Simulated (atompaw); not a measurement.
# How hard is this beryllium PAW (atompaw) potential?

| Property | Result |
| --- | --- |
| Element | Be (Z = 4) |
| Generator | atompaw 4.2.0.5 |
| Type | PAW |
| Functional | PBEsol |
| Relativity | scalar-relativistic |
| Frozen core | [He] |
| Valence charge | 2 |
| Reference configuration | 2s1.5 2p0 (charge +0.5) |
| Partial waves | 2s (bound): rc 1.50 bohr; 2s channel at 4.45 Ry: rc 3.00 bohr; 2p (bound, empty): rc 3.00 bohr; 2p channel at 0.75 Ry: rc 3.00 bohr |
| Local potential | troulliermartins scheme with l = 2 at 0.5 Ry, radius 2.50 bohr |
| Core correction | smooth core density matched at 2.15 bohr |
| Augmentation charge | sinc compensation charge, radius 2.70 bohr; PAW radius 3.00 bohr; waves and projectors: custom polynom2 7 10 vanderbiltortho |

The pseudo-atom Hamiltonian at the reference potential is diagonalised in spherical Bessel functions j_l(qr) that vanish at 20 bohr, with q² up to the cutoff. All-electron valence levels (Ry): 2s -0.6913, 2p -0.4108.

How do the lowest levels (Ry) of each channel move with the cutoff, and are there ghosts?

```
cutoff (Ry)     s #1     s #2     p #1     p #2     d #1    f #1  Σ f·Δε (mRy)
          8  -0.6789  -0.1175  -0.4074  -0.0649  -0.0324  0.0368          18.6
         10  -0.6850  -0.1193  -0.4091  -0.0653  -0.0325  0.0368           9.5
         12  -0.6885  -0.1201  -0.4091  -0.0653  -0.0325  0.0368           4.3
         15  -0.6902  -0.1205  -0.4099  -0.0654  -0.0325  0.0368           1.7
         18  -0.6912  -0.1206  -0.4104  -0.0655  -0.0325  0.0368           0.3
         21  -0.6913  -0.1207  -0.4105  -0.0655  -0.0325  0.0368           0.1
         25  -0.6913  -0.1207  -0.4106  -0.0655  -0.0325  0.0368           0.0
        400  -0.6913  -0.1207  -0.4108  -0.0655  -0.0325  0.0368           0.0
```

Result: no extra level below or beside the all-electron valence levels (s, p, d, f tested); 10 mRy is reached at 10 Ry and 1 mRy at 18 Ry.

Run time: the atompaw run behind this took 0.59 s of wall time on one thread (processor not recorded).
